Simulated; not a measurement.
Species: Db4.25+. Configuration: [Rn] 5f14 6d(up 0.75, down 0) (fractional occupations, a model configuration). Calculated with a radial shooting solver on a logarithmic mesh with Libxc functionals: scalar-relativistic Kohn-Sham, PBE, spin-polarised, spherical densities, point nucleus.

Normalised radial functions P(r) = r R(r), r in bohr:

r	6d up	6d down
0.001581	0.0001	0.0001
0.002143	0.0001	0.0001
0.002904	0.0003	0.0003
0.003905	0.0006	0.0006
0.005292	0.0014	0.0014
0.007172	0.0029	0.0029
0.009643	0.0061	0.0061
0.01307	0.0126	0.0127
0.01757	0.0248	0.0249
0.02381	0.0471	0.0473
0.03227	0.0831	0.0835
0.04339	0.1301	0.1307
0.0588	0.1759	0.1767
0.07969	0.1816	0.1824
0.1071	0.1017	0.1021
0.1452	-0.0742	-0.0745
0.1952	-0.2353	-0.2364
0.2646	-0.2051	-0.2059
0.3586	0.0792	0.0797
0.4821	0.3573	0.3589
0.6534	0.2950	0.2958
0.8785	-0.1258	-0.1275
1.191	-0.6057	-0.6086
1.614	-0.8228	-0.8230
2.169	-0.7051	-0.7045
2.94	-0.4006	-0.3999
3.985	-0.1383	-0.1356
5.357	-0.0258	-0.0252

6d up: eigenvalue -41.226 eV, 3 radial nodes at r = 0.129, 0.334, 0.815 bohr, <r> = 1.93 bohr, 90 % of the charge inside 2.83 bohr. 6d down (empty): eigenvalue -40.554 eV, 3 radial nodes at r = 0.129, 0.334, 0.814 bohr, <r> = 1.93 bohr, 90 % of the charge inside 2.82 bohr.

Time and hardware: the run behind this took 0.53 s of wall time on one thread (processor not recorded).
